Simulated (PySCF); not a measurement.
**[Gd(H2CO)2]3+ at several levels of theory**

Computed with PySCF 2.14.0 (density fitting, no spin-orbit coupling) at the geometry relaxed with PBE:

```xyz
9
[Gd(H2CO)2]3+ (singlet in the valence; each metal's 4f electrons, 7 of them, lie in its core potential, out of spins and levels)
Gd    0.0000    0.0000    0.0000
O     0.0000    0.0000    2.2011
C     0.0000    0.0000    3.4629
H     0.6921   -0.6838    4.0178
H    -0.6921    0.6838    4.0178
O     0.0000    0.0000   -2.2011
C     0.0000    0.0000   -3.4629
H     0.6921    0.6838   -4.0178
H    -0.6921   -0.6838   -4.0178
```

| level | basis | state | HOMO (eV) | gap (eV) | charge on Gd1 (e) | population of f-type functions on Gd1 (polarisation alone where 4f lies in the core) | dipole about the centre of mass (D) | largest force component (eV/Å) |
| --- | --- | --- | --- | --- | --- | --- | --- | --- |
| PBE | Gd lcecp-1-SVP with ECP53, O def2-SVP, C def2-SVP, H def2-SVP | singlet | -21.48 | 3.32 | 2.05 | 0.04 | 0.00 | 0.01 |
| BP86 | the same | singlet | -21.58 | 3.49 | 2.06 | 0.04 | 0.00 | 0.15 |
| wB97X | the same | singlet | -25.28 | 10.59 | 2.22 | 0.05 | 0.00 | 0.39 |
| r2SCAN | the same | singlet | -21.69 | 4.04 | 2.17 | 0.04 | 0.00 | 0.36 |
| PBE | Gd lcecp-1-TZVP with ECP53, O def2-TZVP, C def2-TZVP, H def2-TZVP | singlet | -21.46 | 3.32 | 2.28 | 0.06 | 0.00 | 0.22 |
| PBE0 | Gd def2-SVP with ECP28, O def2-SVP, C def2-SVP, H def2-SVP | octet | -22.91 | 3.92 | 2.19 | 7.06 | 0.00 | 0.44 |

In the lcecp rows the 4f levels are missing from HOMO and gap, and the state counts the valence alone.

HOMO and gap are taken over both spins. Charges are Mulliken's, which hang on the basis. The relaxation used the grid (50, 194), these runs (75, 302) or, all-electron (x2c bases, spin-free X2C Hamiltonian), (99, 590).

**Question.** What does TPSS with Gd lcecp-1-SVP with ECP53, O def2-SVP, C def2-SVP, H def2-SVP give here?

**Answer.** state singlet, HOMO (eV) -21.59, gap (eV) 3.67, charge on Gd1 (e) 2.11, population of f-type functions on Gd1 (polarisation alone where 4f lies in the core) 0.04, dipole about the centre of mass (D) 0.00, largest force component (eV/Å) 0.39. Time: 11 s on 2 threads of Arm Neoverse V1, on a shared host, from an already converged density.

In the first row's basis the gap widens with exact exchange: 3.3 to 4.0 eV for PBE, BP86, TPSS, r2SCAN (none); 10.6 eV for wB97X (rising or full at long range).

A frequency check found unstable modes (2, the lowest at -35 cm⁻¹), so the relaxed geometry is a saddle point, or these are noise. An lcecp potential fixes the number of 4f electrons, so in runs with it no electron can move into or out of that shell.

Rows with open f shells in the valence may stand above their lowest state, and their gaps can end on f levels.
